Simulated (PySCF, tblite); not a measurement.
Isomers of C8H8F2. All values are computed: GFN2-xTB (tblite) harmonic vibrations without scaling, gas phase. Against measured fundamentals such values can be off by several per cent, at times by over 20. One conformer each.

Electronic energies: PBE0/pcSseg-1 single points on the GFN2-xTB geometries (PySCF, gas phase).

| SMILES | electronic energy, lowest = 0 (kJ/mol) |
| --- | --- |
| FC(F)C1=CC2(C=C1)CC2 | 0.2 |
| FCC1=CC(F)=CCC=C1 | 0.0 |
| C[C@@]12C=C(F)[C@@H](C=C1F)C2 | 49.0 |

How do GFN2-xTB zero-point energies change the relative energies?

```
                       SMILES  ZPE (kJ/mol)  of it from modes above 1550 cm⁻¹  electronic (kJ/mol)  with ZPE, lowest = 0 (kJ/mol)  lowest mode (cm⁻¹)  rings
            FCC1=CC(F)=CCC=C1         356.9                             173.7                  0.0                            0.0                  49      1
         FC(F)C1=CC2(C=C1)CC2         357.8                             157.6                  0.2                            1.0                  20      2
C[C@@]12C=C(F)[C@@H](C=C1F)C2         362.3                             167.1                 49.0                           54.4                 140      2
```

The zero-point energies span 5.4 kJ/mol, from `FCC1=CC(F)=CCC=C1` to `C[C@@]12C=C(F)[C@@H](C=C1F)C2`. The order is unchanged.

And how do the electronic energies of GFN2-xTB itself compare?

`FCC1=CC(F)=CCC=C1` 18.7; `FC(F)C1=CC2(C=C1)CC2` 6.5; `C[C@@]12C=C(F)[C@@H](C=C1F)C2` 0.0 kJ/mol, lowest = 0. Against the energies above, taken from the same isomer `FCC1=CC(F)=CCC=C1`, the largest difference is 67.7 kJ/mol.

Wall times with 18 atoms in the input, where recorded: PBE0/pcSseg-1 NMR shielding in PySCF (3 runs), 41 to 76 s each. They ran on one thread of Arm Neoverse N1 or Intel Xeon Platinum 8488C (where recorded). Some hosts were shared with other jobs.
